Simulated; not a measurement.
Computed with an electronic-structure code on PBE0-D4/def2-TZVP structures; ΔE is electronic, products minus reactants. CCSD(T)/CBS is the MP2 limit (def2-TZVPP, def2-QZVPP) plus CCSD(T) − MP2 in def2-TZVPP, frozen cores. Functionals use def2-TZVPP. Scalar relativity is left out up to krypton. One conformer a species, not always the lowest.

diethylzinc + `NB(O)O[SiH3]` → `COB(N)O[SiH3]` + `C[CH2][Zn][CH3]`  (substitution at a C–C bond)

```tsv
level	ΔE (kJ/mol)
r2SCAN	30.5
CCSD/CBS(def2)	33.1
```

Problem. What does CCSD(T)/CBS give? (An estimate is asked.)

Solution. The program gave: +33.5 kJ/mol. The listed levels differ from it by -3.0, -0.4 kJ/mol.

Largest T1 diagnostic among the species: 0.013.

In def2-TZVPP, CCSD(T) changes the Hartree–Fock value by +8.5 kJ/mol (the triples alone add +0.4 kJ/mol) and MP2 changes it by +13.2 kJ/mol.

CCSD(T)/CBS has its own doubt, a few kJ/mol, so smaller differences from it don't rank the levels.

Wall times of runs on species here: PBE0-D4/def2-TZVP vibrational analysis (3 runs), 99 s to 2.7 min each. They ran on 2 to 4 threads of AMD EPYC 7R13 or Intel Xeon Platinum 8375C, plus one NVIDIA H100 GPU for 2 of the runs. Shared hosts and GPUs; development build.
